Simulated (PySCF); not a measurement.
**What settings do to a single point of [Yb(Cp)2]+**

The sound run of [Yb(Cp)2]+ (singlet in the valence; each metal's 4f electrons, 13 of them, lie in its core potential, out of spins and levels) uses PySCF 2.14.0, RKS BP86, Yb lcecp-1-SVP with ECP59, C def2-SVP, H def2-SVP; non-relativistic Hamiltonian with scalar-relativistic core potentials where named; density fitting; no spin-orbit coupling, grid (50, 194), threshold 1e-8 Eh and 55 cycles, at the relaxed geometry:

```xyz
21

Yb    0.5999    0.0942   -0.0001
C    -0.1623    1.1924    2.1862
C    -1.2390    0.3597    1.7463
C    -0.8034   -1.0045    1.8224
C     0.5407   -1.0115    2.3140
C     0.9413    0.3462    2.5333
H    -0.1932    2.2879    2.2856
H    -2.2409    0.7020    1.4523
H    -1.4152   -1.8902    1.5999
H     1.1448   -1.9060    2.5298
H     1.9015    0.6767    2.9572
C    -0.1393   -1.2395   -2.0531
C    -1.2338   -0.3842   -1.7089
C    -0.8237    0.9708   -1.9291
C     0.5224    0.9510   -2.4187
C     0.9473   -0.4142   -2.4928
H    -0.1505   -2.3394   -2.0353
H    -2.2290   -0.7116   -1.3784
H    -1.4530    1.8637   -1.8022
H     1.1096    1.8279   -2.7314
H     1.9153   -0.7698   -2.8771
```

There Yb1 has a Mulliken charge of 0.77 e and the dipole about the centre of mass is 1.98 D. Each run below changes one thing and starts from free metal ions and neutral atoms unless it says otherwise; with 55 cycles, smearing, a level shift and second-order steps follow where DIIS fails, and their cycles count. Energy shifts count from the sound run. On f atoms grids over 110 angular points are at least (60, 302).

```json
{"change": "start from the bare core Hamiltonian, limit 65 cycles", "outcome": "converged", "cycles": "20", "energy shift (eV)": "0.0000", "largest force component (eV/Å)": "0.00", "charge on Yb1 (e)": "0.77", "dipole about the centre of mass (D)": "1.98"}
{"change": "C13 put 1.1 Å from Yb1, limit 94 cycles", "outcome": "converged", "cycles": "18", "energy shift (eV)": "44.38", "largest force component (eV/Å)": "96.42", "charge on Yb1 (e)": "0.06", "dipole about the centre of mass (D)": "1.29"}
{"change": "threshold 0.0001", "outcome": "converged", "cycles": "7", "energy shift (eV)": "0.0000", "largest force component (eV/Å)": "0.01", "charge on Yb1 (e)": "0.78", "dipole about the centre of mass (D)": "1.97"}
```

Problem. How does the run with this change end: grid (99, 590)?

Solution. outcome converged, cycles 10, energy shift (eV) -0.0009, largest force component (eV/Å) 0.01, charge on Yb1 (e) 0.77, dipole about the centre of mass (D) 1.98.

Unsound on purpose, so not properties of the compound: C13 put 1.1 Å from Yb1, limit 94 cycles.

Forces carry noise of the integration grid, about 0.01 to 0.03 eV/Å.

No frequency check is given that shows the relaxed geometry to be a minimum, and it was reached by following one of several unstable modes of a saddle point. An lcecp potential fixes the number of 4f electrons, so in runs with it no electron can move into or out of that shell.

Timing: 6 timed runs behind this (inputs of 21 atoms) took 12 s to 3.3 min of wall time each (median 22 s), on 4 threads of Arm Neoverse V2. The hosts were shared with other jobs.
